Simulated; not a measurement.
One start relaxed at several levels (unnamed code in def2-TZVP with def2 ECPs; PBE unrestricted, r2SCAN unrestricted, B3LYP (VWN5) unrestricted, PBE0 unrestricted): RuC, multiplicity 1.

```xyz
2

Ru    -0.0082     0.0007    -1.1330
C      0.0082    -0.0007     1.1330
```
Charge 0, spin multiplicity 1.

Bonds are judged by distance (1.2 times the sum of covalent radii, 1.32 for bridging hydrogen, 1.5 where pieces are held stiffly; atoms across a flat four-ring of two O, N, S or halogen bridges, and doubly bridged s-block atoms, are not joined).

The multiplicity alone is fixed; the levels may sit in different spatial states. CCSD(T) was run as well and is left out as doubtful (T1 = 0.079).

```csv
level,first stationary point,lowering from it (kcal/mol),final structure,point group,C–Ru bonds (Å),lowest mode (cm⁻¹),"rough cost (core-s, shared machine)"
PBE,minimum,0.0,same bonds,C∞v,1.613,1122,50
r2SCAN,minimum,0.0,same bonds,C∞v,1.603,1144,100
B3LYP (VWN5),minimum,0.0,same bonds,C∞v,1.598,1148,60
PBE0,minimum,0.0,same bonds,C∞v,…,…,50
```

Task: Estimate the withheld PBE0 entries.

Result: 
- PBE0, C–Ru bonds (Å): 1.585
- PBE0, lowest mode (cm⁻¹): 1182

Spin–orbit coupling is left out, which matters for heavy atoms.
PBE: At this level the state lies 0.51 kcal/mol above the end found at multiplicity 3.
PBE: With <S²> = 0.68, this M_S = 0 solution mixes singlet and triplet and is not a pure singlet.
r2SCAN: At this level the state lies 4.61 kcal/mol above the end found at multiplicity 3.
r2SCAN: With <S²> = 0.77, this M_S = 0 solution mixes singlet and triplet and is not a pure singlet.
B3LYP (VWN5): At this level the state lies 2.20 kcal/mol above the end found at multiplicity 3.
B3LYP (VWN5): With <S²> = 0.58, this M_S = 0 solution mixes singlet and triplet and is not a pure singlet.
PBE0: At this level the state lies 2.82 kcal/mol above the end found at multiplicity 3.
PBE0: With <S²> = 0.55, this M_S = 0 solution mixes singlet and triplet and is not a pure singlet.
